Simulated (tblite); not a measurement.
C6H16N2Si.
Atom-mapped SMILES: `[CH3:1][N:2]([SiH3:3])[N:4]1[CH2:5][CH2:6][CH2:7][CH2:8][CH2:9]1` (hydrogens: H10, H11, H12 on C1; H13, H14, H15 on Si3; H16, H17 on C5; H18, H19 on C6; H20, H21 on C7; H22, H23 on C8; H24, H25 on C9)

Geometry (GFN2-xTB, Å), atoms numbered from 1 in this order:
```
atom  x, y, z in Å
C1    -2.2121   -1.4668    0.6067
N2    -1.6398   -0.1989    0.2135
Si3   -2.4603    1.2921    0.4937
N4    -0.2415   -0.3221    0.0625
C5     0.5243    0.2364    1.1592
C6     1.9726   -0.2302    1.0424
C7     2.5551    0.2120   -0.2961
C8     1.6674   -0.3029   -1.4248
C9     0.2328    0.1742   -1.2134
H10   -3.2962   -1.3985    0.5716
H11   -1.9116   -1.7577    1.6195
H12   -1.8772   -2.2405   -0.0865
H13   -3.8526    1.0177    0.1505
H14   -2.3898    1.8096    1.8721
H15   -1.8604    2.2835   -0.3977
H16    0.0849   -0.1205    2.0941
H17    0.4855    1.3408    1.1599
H18    2.5576    0.1744    1.8702
H19    1.9950   -1.3195    1.1024
H20    2.5965    1.3033   -0.3345
H21    3.5715   -0.1698   -0.4093
H22    2.0323    0.0471   -2.3919
H23    1.6794   -1.3938   -1.4250
H24    0.2013    1.2763   -1.2621
H25   -0.4256   -0.2221   -1.9893
```

All values are computed: GFN2-xTB (tblite) harmonic vibrations without scaling, gas phase. The method is semi-empirical: single wavenumbers can be off by several per cent or more. Modes of hydrogen on silicon can be 10 to 20 % off. One conformer, not necessarily the lowest.

Harmonic wavenumbers (cm⁻¹): 59.9, 93.2, 105.0, 130.9, 159.4, 218.8, 227.1, 267.6, 348.5, 381.3, 410.4, 451.5, 458.7, 533.1, 567.6, 620.7, 699.6, 759.4, 818.5, 824.8, 837.1, 859.9, 890.3, 920.7, 961.4, 981.1, 1005.0, 1049.2, 1085.1, 1097.5, 1108.3, 1129.0, 1130.5, 1139.7, 1174.5, 1227.5, 1237.6, 1246.5, 1248.2, 1279.6, 1321.4, 1338.7, 1341.3, 1349.0, 1355.2, 1407.6, 1469.6, 1472.2, 1479.0, 1480.7, 1483.0, 1497.5, 1502.6, 2157.5, 2265.3, 2281.2, 2801.4, 2821.1, 2907.5, 2964.0, 2966.3, 2976.7, 2977.7, 2978.8, 2980.2, 2987.1, 2992.8, 2997.0, 3031.1.

A = 2515, B = 821.6, C = 818.4 MHz; mass 144.108 u (most abundant isotopes); point group C1, symmetry number 1.

Problem. Zero-point energy?

Solution. ½Σν̃ = 46664 cm⁻¹ = 133.42 kcal/mol.

Problem. Give the ideal-gas entropy at 500 K and 1 bar in the rigid-rotor, harmonic-oscillator model (classical rotation).

Solution. Translation 43.40, rotation 31.17, vibration 56.23: S = 130.8 cal/(mol K).

Problem. And Cp and H(500 K) − H(0)?

Solution. Cp = 69.68 cal/(mol K), of which vibrations give 61.73 (their classical limit is 69 R = 137.1); H(500 K) − H(0) = 19.08 kcal/mol without the zero-point energy, 15.10 from vibrations.

Problem. Blend soft modes into free rotors: weight 1/[1 + (100 cm⁻¹/ν̃)⁴] for the oscillator and the rest for a rotor with moment μB/(μ + B), μ = h/(8π²ν), B = 10⁻⁴⁴ kg m². What vibrational entropy results?

Solution. 53.34 cal/(mol K) in place of 56.23, which changes −T·S at 500 K by +1.44 kcal/mol.

Problem. How do the functions run with temperature in this model?

Solution. 
```
T (K)  S (cal/(mol K))  Cp (cal/(mol K))  H − H(0) (kcal/mol)  G − H(0) (kcal/mol)  ln q(vib)
  100             69.9              19.6                 1.31                -5.68       1.49
  200             87.0              31.2                 3.84               -13.56       4.25
  300            102.0              44.2                 7.60               -23.01       7.12
  800            169.7              95.5                44.19               -91.55      22.18
 1000            192.3             106.8                64.48              -127.79      28.00
```

q(vib) and H(0) count from the zero-point level.

Problem. Which modes carry the vibrational entropy at 500 K?

Solution. 59.9 cm⁻¹: 5.48; 93.2 cm⁻¹: 4.61; 105.0 cm⁻¹: 4.37; 130.9 cm⁻¹: 3.94; 159.4 cm⁻¹: 3.55; 218.8 cm⁻¹: 2.94 cal/(mol K); the other 63 give 31.34 together.

Hindered rotation and anharmonicity are outside this model. Other conformers, if any are populated, would add a mixing term that is left out. The structure is chiral; the term R ln 2 for an equal mix with its mirror image is left out.

On Arm Neoverse V1, one thread, no GPU, on a shared host, this took 1.2 s of wall time. This covers the Hessian and the dipole derivatives.
